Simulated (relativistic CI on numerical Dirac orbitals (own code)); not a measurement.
# Rg⁴³⁺: q coefficients and field-shift factors

Computed by Dirac-Coulomb-Breit CI, KLI orbitals optimised for each configuration, derivatives by finite differences, unscaled Slater integrals, QED left out (own radial code, finite nucleus).

Configurations in the expansion (outside the closed core [Kr] 4d10 4f14): 5s2.5p6, 5s2.5p5.5d, 5s2.5p5.5f, 5s.5p6.5d, 5s.5p6.5f, 5p6.5d2, 5p5.5d3, 5p5.5d2.5f. Double excitations out of closed p, d and f shells are left out; levels of such configurations are missing from the list, as are those of other unlisted configurations, and high levels can miss mixing partners.

With x = (α/α₀)² − 1 an excitation energy changes as ω = ω₀ + qx; K = 2q/ω₀ is the relative enhancement. Terms are leading LS components, so labels can repeat. The field-shift factor is F = δν/δ⟨r²⟩ for the transition from the lowest level.

Lowest level 5s2.5p6 1S_0.

```csv
Level,ω₀ (cm⁻¹),q (cm⁻¹),F (GHz/fm²)
5s2.5p5.5d 3P°_0,1275739,90580,239
5s2.5p5.5d 3P°_1,1316882,100800,245
5s2.5p5.5d 3F°_3,1331104,93160,233
5s2.5p5.5d 3D°_2,1340282,92950,240
5s2.5p5.5d 3F°_4,1627594,425100,341
5s2.5p5.5d 1D°_2,1645298,424500,355
5s2.5p5.5d 3D°_3,1682649,423100,360
5s2.5p5.5d 1P°_1,1817467,438200,317
5s2.5p5.5d 3F°_2,3286455,3.513e+06,-6130
5s2.5p5.5f 3D_1,3310005,465600,226
5s2.5p5.5f 3D_2,3349715,456600,400
5s2.5p5.5f 3G_4,3358019,421200,626
5s2.5p5.5f 3F_3,3376821,424200,611
5s2.5p5.5d 3D°_1,3409018,3.454e+06,-5980
5s2.5p5.5f 3G_5,3426748,498300,667
5s2.5p5.5f 1F_3,3445514,512400,555
5s2.5p5.5f 3F_4,3473758,498000,670
5s2.5p5.5f 1D_2,3499301,499100,599
5s2.5p5.5d 3P°_2,3615576,3.848e+06,-6000
5s2.5p5.5d 3F°_3,3631115,3.84e+06,-6000
5s.5p6.5d 3D_1,4292376,3.683e+06,-28600
5s.5p6.5d 3D_2,4311116,3.697e+06,-28600
5s.5p6.5d 3D_3,4602335,4.046e+06,-28500
```

At this charge energies of transitions that change n are usually good to better than 1 %, and those within a shell (Δn = 0) to a few per cent.

(1) Which transition from the lowest level has the largest |K|?

Answers

(1) 5s2.5p5.5d 3F°_2 at 3286455 cm⁻¹, K = 2.14.
